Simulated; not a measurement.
Reaction (ligand exchange at a Zn–C bond): `CO[CH2][ZnH]` + `O[SiH3]` → `[SiH3][O][ZnH]` + `COC`

Isolated molecules relaxed with PBE0-D4/def2-TZVP; ΔE leaves out vibrations. CCSD(T)/CBS adds triple-zeta CCSD(T) − MP2 to the extrapolated MP2 energy (def2 sets, frozen cores). DFT in def2-TZVPP. B3LYP here is the variant with VWN-RPA as its local correlation; programs differ in this. Scalar relativity is left out up to krypton. Each species was taken in one conformer, which may not be the lowest.

`CO[CH2][ZnH]`:

Cartesian coordinates in Å:
```
C 1.175 -0.152 1.126
O 0.351 -0.618 0.094
C -0.536 0.379 -0.382
Zn -1.609 -0.432 -1.813
H 1.824 -0.973 1.436
H 1.798 0.691 0.792
H 0.583 0.182 1.991
H 0.030 1.252 -0.747
H -1.171 0.750 0.439
H -2.446 -1.080 -2.936
```

`O[SiH3]`:

Z-matrix (Å, degrees):
```
Si
O 1 1.648
H 1 1.489 2 111.7
H 1 1.489 2 111.7 3 120.9
H 1 1.481 2 105.9 3 -119.6
H 2 0.957 1 117.9 3 -60.5
```

`[SiH3][O][ZnH]`:

```xyz
7

Si    0.597   -0.602   -0.777
O    -0.515   -0.138    0.302
Zn   -1.180    1.027    1.446
H     0.814    0.439   -1.825
H     0.157   -1.854   -1.453
H     1.914   -0.863   -0.126
H    -1.788    1.992    2.434
```

`COC`:

Z-matrix (Å, degrees):
```
C
O 1 1.399
H 1 1.090 2 107.7
H 1 1.100 2 111.6 3 119.4
H 1 1.100 2 111.6 3 -119.4
C 2 1.399 1 112.1 3 -180.0
H 6 1.100 2 111.6 1 60.6
H 6 1.090 2 107.7 1 -179.9
H 6 1.100 2 111.6 1 -60.5
```

```csv
level,ΔE (kcal/mol)
BLYP-D4,-25.2
PBE0-D4,-24.7
B3LYP-D4,-26.2
revPBE,-23.5
CAM-B3LYP,-27.1
SCS-MP2/def2-TZVPP,-27.8
CCSD/def2-TZVPP,-27.4
CCSD/CBS(def2),-27.4
```

Question: What does CCSD(T)/CBS give? (Best estimate.)

Answer: Computed: -26.7 kcal/mol. The listed levels differ from it by 1.5, 2.0, 0.5, 3.2, -0.4, -1.1, -0.7, -0.7 kcal/mol.

Largest T1 diagnostic among the species: 0.016.

Leaving LDA and LC-ωPBE aside and taking each functional with its dispersion term where it has one, the values, not all of them listed here, spread over 5.2 kcal/mol, from BHLYP-D4 to revPBE-D4. From PBE to PBE0 (25 % exact exchange), in def2-TZVPP and without D4, ΔE moves by −1.3 kcal/mol. In def2-TZVPP, CCSD(T) changes the Hartree–Fock value by +4.9 kcal/mol (the triples alone add +0.7 kcal/mol) and MP2 by +4.8 kcal/mol.

Wall times of runs on species here (6 to 10 atoms): BLYP-D4/def2-TZVPP single point (4 runs), 0.85 to 1.7 s each on 2 to 4 threads; PBE-D4/def2-TZVPP single point (4 runs), 1.1 to 1.9 s each on 2 to 4 threads; LC-wPBE/def2-TZVPP single point (3 runs), 1.1 to 2 s each on 4 threads; BHLYP-D4/def2-TZVPP single point (4 runs), 1 to 2.4 s each on 2 to 4 threads; CCSD(T)/def2-TZVPP single point (2 runs), 5.5 to 17 s each on 2 to 4 threads; PBE0-D4/def2-TZVP vibrational analysis (4 runs), 22 to 98 s each on 2 to 4 threads. They ran on Arm Neoverse V1 or Arm Neoverse V2 (where recorded). Some hosts were shared with other jobs. The program was a development build.
